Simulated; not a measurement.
Reactions of BrFH$_{4}$OSi$_{2}$, SMILES `O[SiH](F)[SiH2]Br`.

Computed with an electronic-structure code on PBE0-D4/def2-TZVP structures; ΔE is electronic, products minus reactants. CCSD(T)/CBS is the MP2 limit (def2-TZVPP, def2-QZVPP) plus CCSD(T) − MP2 in def2-TZVPP, frozen cores. This one scheme is used for every species. For Br outer-core shells are correlated without core-valence functions, which leaves a few kJ/mol of doubt a bond. Scalar relativity is left out up to krypton. Each species was taken in one conformer, which may not be the lowest.

(1) Order these by ΔE at CCSD(T)/CBS, lowest first. (An estimate is asked.)
A. `O[SiH](F)[SiH2]Br` + `OC[NH][AlH2]` → `[AlH2][NH][SiH2]Br` + `OC[SiH](O)F`
B. `O[SiH](F)[SiH2]Br` + `CCB(S)Cl` → `O[SiH](F)[SiH2]Cl` + `CCB(S)Br`
C. `O[SiH](F)[SiH2]Br` + `N[SiH](O)Cl` → `O[Si@H](F)N[Si@H](O)Cl` + `[SiH3]Br`
D. `O[SiH](F)[SiH2]Br` + H₂S → `O[SiH](F)S` + `[SiH3]Br`
E. `O[SiH](F)[SiH2]Br` + SiH₄ → `O[SiH](F)[SiH2][SiH3]` + HBr
F. `O[SiH](F)[SiH2]Br` + `BOCO` → `BO[SiH2]Br` + `OC[SiH](O)F`

Largest T1 diagnostic: 0.013, for `BOCO`.

Answers

(1) F (-139.1 kJ/mol), A (-114.4 kJ/mol), C (-98.5 kJ/mol), D (-75.4 kJ/mol), B (+7.1 kJ/mol), E (+87.4 kJ/mol).

Wall times of runs on species here: PBE0-D4/def2-TZVP vibrational analysis (16 runs), 2.9 s to 3.9 min each. They ran on 2 to 4 threads of various AMD EPYC, Arm Neoverse and Intel Xeon processors (where recorded). Some shared hosts; development build.
